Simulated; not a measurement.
Trend from O to Po: ionisation energy by Delta-SCF between NIST ground configurations, and size. Calculated with a radial shooting solver on a logarithmic mesh with Libxc functionals: Dirac Kohn-Sham, BLYP, spin-unpolarised, spherical densities, finite nucleus; open shells fill j = l - 1/2 first; Fermi nuclear charge, rms radius of each element as measured or else 0.836 A^(1/3) + 0.57 fm.

| species | configuration | IE (eV) | NIST (eV) | kind | -e(HOMO) (eV) | outermost | <r> outermost (bohr) |
|---|---|---|---|---|---|---|---|
| O | [He] 2s2 2p4 | 16.408 | 13.618 | exp. | 9.006 (2p3/2) | 2p3/2 | 1.27 |
| S | [Ne] 3s2 3p4 | 11.575 | 10.360 | exp. | 6.827 (3p3/2) | 3p3/2 | 2.08 |
| Se | [Ar] 3d10 4s2 4p4 | 10.515 | 9.752 | exp. | 6.202 (4p3/2) | 4p3/2 | 2.33 |
| Te | [Kr] 4d10 5s2 5p4 | 9.200 | 9.010 | exp. | 5.463 (5p3/2) | 5p3/2 | 2.74 |
| Po | [Hg] 6p4 | 8.093 | 8.418 | exp. | 4.624 (6p3/2) | 6p3/2 | 3.00 |

Reference values: NIST Atomic Spectra Database (exp. = measured, semi-emp. = semi-empirical, theory = theoretical value adopted there). Spin polarisation and multiplet splitting are left out, so open shells lie too high by an amount that depends on their filling.

Beside tabulated values, note that spin-unpolarised runs miss the spin-polarisation part of the exchange energy of open shells.

Timing: 10 timed runs behind this took 0.03 to 0.14 s of wall time each (median 0.08 s), on one thread (processor not recorded).
